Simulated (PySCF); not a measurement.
Someone meant to run CASSCF(5,6)/STO-3G in PySCF on C3H6NO (SMILES CN(C)[C]=O), doublet, at a GFN2-xTB geometry.

The PySCF input:
```python
from pyscf import gto, scf, mcscf
import numpy

mol = gto.Mole()
mol.atom = '''
    C     1.59427138   -0.65647026    0.14436111
    N     0.22834769   -0.20589278    0.01477774
    C    -0.76760643   -1.26149251   -0.15269759
    C    -0.07287074    1.07088632    0.04829097
    O    -1.11345090    1.67642283   -0.03659651
    H     2.24939437    0.20336616    0.26325009
    H     1.69756788   -1.30888895    1.01548051
    H     1.89523850   -1.21603732   -0.74528648
    H    -1.74842270   -0.80019566   -0.23848203
    H    -0.55450660   -1.83637236   -1.05612015
    H    -0.75286340   -1.92954632    0.71075909
'''
mol.basis = 'sto-3g'
mol.spin = 1
mol.verbose = 4
mol.build()

mf = scf.ROHF(mol)
mf.kernel()
mc = mcscf.CASSCF(mf, 6, 6)
mc.fix_spin_(ss=0.75)
mc.kernel()
occ = numpy.linalg.eigvalsh(mc.fcisolver.make_rdm1(mc.ci, mc.ncas, mc.nelecas))[::-1]
ss = mc.fcisolver.spin_square(mc.ci, mc.ncas, mc.nelecas)[0]
print('natural occupations', occ.round(4), ' <S^2>', round(ss, 4))
```

The log (banner, timings and long lists left out):

```
diis_damp = 0
SCF conv_tol = 1e-09
SCF conv_tol_grad = None
SCF max_cycles = 50
direct_scf = True
direct_scf_tol = 1e-13
num. doubly occ = 19  num. singly occ = 1
Set gradient conv threshold to 3.16228e-05
init E= -244.278703395775
  HOMO = -0.0281175244890035  LUMO = 0.204128062228424  gap/eV = 6.31972
cycle= 1 E= -243.084421003116  delta_E= 1.19  |g|= 0.559  |ddm|= 3.03
  HOMO = 0.0497345172079215  LUMO = 0.366635516456632  gap/eV = 8.62332
cycle= 2 E= -243.122018223886  delta_E= -0.0376  |g|= 0.577  |ddm|= 1.03
  HOMO = 0.020853958159081  LUMO = 0.37365103010774  gap/eV = 9.60010
cycle= 3 E= -243.22167184449  delta_E= -0.0997  |g|= 0.0437  |ddm|= 0.512
  HOMO = 0.0216517729621204  LUMO = 0.3689328659785  gap/eV = 9.45000
cycle= 4 E= -243.222881859272  delta_E= -0.00121  |g|= 0.0108  |ddm|= 0.0813
  HOMO = 0.0188465693712001  LUMO = 0.368176579229929  gap/eV = 9.50575
cycle= 5 E= -243.222965219398  delta_E= -8.34e-05  |g|= 0.00336  |ddm|= 0.0201
  HOMO = 0.0178456959021076  LUMO = 0.36785429449199  gap/eV = 9.52422
cycle= 6 E= -243.222975745486  delta_E= -1.05e-05  |g|= 0.00125  |ddm|= 0.00765
  HOMO = 0.0180661519570187  LUMO = 0.367981167173466  gap/eV = 9.52167
cycle= 7 E= -243.22297657214  delta_E= -8.27e-07  |g|= 0.000367  |ddm|= 0.00222
  HOMO = 0.0180585253279248  LUMO = 0.367981124203206  gap/eV = 9.52188
cycle= 8 E= -243.222976667463  delta_E= -9.53e-08  |g|= 0.000215  |ddm|= 0.000554
  HOMO = 0.0180478073449739  LUMO = 0.367980695491818  gap/eV = 9.52216
cycle= 9 E= -243.222976734089  delta_E= -6.66e-08  |g|= 0.000155  |ddm|= 0.000537
  HOMO = 0.0180771548294032  LUMO = 0.367993396721792  gap/eV = 9.52171
cycle= 10 E= -243.222976795975  delta_E= -6.19e-08  |g|= 8.24e-05  |ddm|= 0.00071
  HOMO = 0.0180876604948339  LUMO = 0.367994576829344  gap/eV = 9.52145
cycle= 11 E= -243.222976826482  delta_E= -3.05e-08  |g|= 2.28e-05  |ddm|= 0.000726
  HOMO = 0.0180946374998465  LUMO = 0.367997840659303  gap/eV = 9.52135
cycle= 12 E= -243.222976829038  delta_E= -2.56e-09  |g|= 6.72e-06  |ddm|= 0.00022
  HOMO = 0.0180963584967764  LUMO = 0.367998898734347  gap/eV = 9.52133
cycle= 13 E= -243.222976829171  delta_E= -1.33e-10  |g|= 9.13e-07  |ddm|= 6.67e-05
  HOMO = 0.0180964353979696  LUMO = 0.367998929801321  gap/eV = 9.52133
Extra cycle  E= -243.222976829171  delta_E= -2.84e-13  |g|= 3.84e-07  |ddm|= 1.18e-06
converged SCF energy = -243.222976829171
Traceback (most recent call last):
  File "input.py", line 27, in <module>
  File "site-packages/pyscf/mcscf/mc1step.py", line 870, in kernel
  File "site-packages/pyscf/mcscf/casci.py", line 875, in check_sanity
  File "site-packages/pyscf/mcscf/casci.py", line 825, in ncore
AssertionError
```

### Question
What went wrong, and how is it mended?

### Answer
The active electrons leave an odd number for the core. The run stops with an error: `AssertionError`. Mend: 5 active electrons.
```diff
 mf.kernel()
-mc = mcscf.CASSCF(mf, 6, 6)
+mc = mcscf.CASSCF(mf, 6, 5)
 mc.fix_spin_(ss=0.75)
```
The mended run converges to -243.28835 Eh.
